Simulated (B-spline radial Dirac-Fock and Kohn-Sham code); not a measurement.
**Dipole and non-dipole photoemission parameters of Md²⁺ 6s**

System: the Md²⁺ ion, [Rn] 5f13; threshold 82.40 eV (orbital energy of the model). Calculated with a radial finite-basis atomic code, using Dirac-Hartree-Slater photoionisation with a Latter tail; cross sections with all multipoles, angular parameters from the dipole term and its interference with E2.

| hν (eV) | σ (kb) | β | γ |
| --- | --- | --- | --- |
| 91.4 | 190 | -0.366 | 0.202 |
| 95.5 | 169 | -0.440 | 0.177 |
| 150 | 59.3 | -0.784 | -0.051 |
| 152 | 57.9 | -0.778 | -0.055 |
| 280 | 23.4 | -0.061 | 0.023 |
| 300 | 21.5 | 0.035 | 0.049 |
| 330 | 19.1 | 0.165 | 0.090 |
| 400 | 15.1 | 0.403 | 0.184 |
| 487 | 11.8 | 0.608 | 0.286 |
| 633 | 8.45 | 0.843 | 0.412 |
| 665 | 7.93 | 0.881 | 0.434 |
| 723 | 7.11 | 0.943 | 0.471 |
| 800 | 6.21 | 1.011 | 0.516 |
| 822 | 5.98 | 1.028 | 0.527 |
| 1330 | ? | ? | ? |
| 2000 | 1.65 | 1.422 | 0.744 |
| 2090 | 1.54 | 1.435 | 0.744 |
| 2810 | 0.962 | 1.510 | 0.714 |
| 3920 | 0.563 | 1.580 | 0.620 |
| 4000 | 0.544 | 1.583 | 0.612 |
| 4280 | 0.487 | 1.596 | 0.585 |
| 5960 | 0.280 | 1.650 | 0.416 |
| 6510 | 0.240 | 1.662 | 0.361 |
| 7880 | 0.172 | 1.686 | 0.236 |
| 8220 | 0.160 | 1.691 | 0.207 |
| 11900 | 0.0822 | 1.728 | -0.031 |

Problem. Give the values at 1330 eV.

Solution. σ = 3.04 kb, β = 1.276, γ = 0.685.
